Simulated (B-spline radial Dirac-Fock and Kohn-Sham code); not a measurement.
**What relativity does to the binding energies of Lr⁸⁹⁺**

System: the Lr⁸⁹⁺ ion, [Ne] 3s2 3p2.

Both columns are ΔSCF binding energies of the configuration average from a radial finite-basis atomic code: non-relativistic Hartree-Fock with a point nucleus, and Dirac-Fock with a finite nucleus and the Coulomb interaction alone, averaged over the two j levels with weights 2j+1.

```
shell  Hartree-Fock (eV)  Dirac-Fock (eV)  shift (eV)  shift (%)
   1s           136641.0         163536.1   +26895.08     +19.68
   2s            31277.4          39260.7    +7983.28     +25.52
   2p            30695.0          33721.9    +3026.93      +9.86
   3s            13190.9          15703.9    +2512.92     +19.05
   3p            12996.2          14136.1    +1139.83      +8.77
```

Relativity binds 1s, 2s, 2p, 3s, 3p more strongly, among those listed most of all 2s in relative terms.

Values without a named source are computed, but for edge energies of neutral atoms, which are taken from tables.
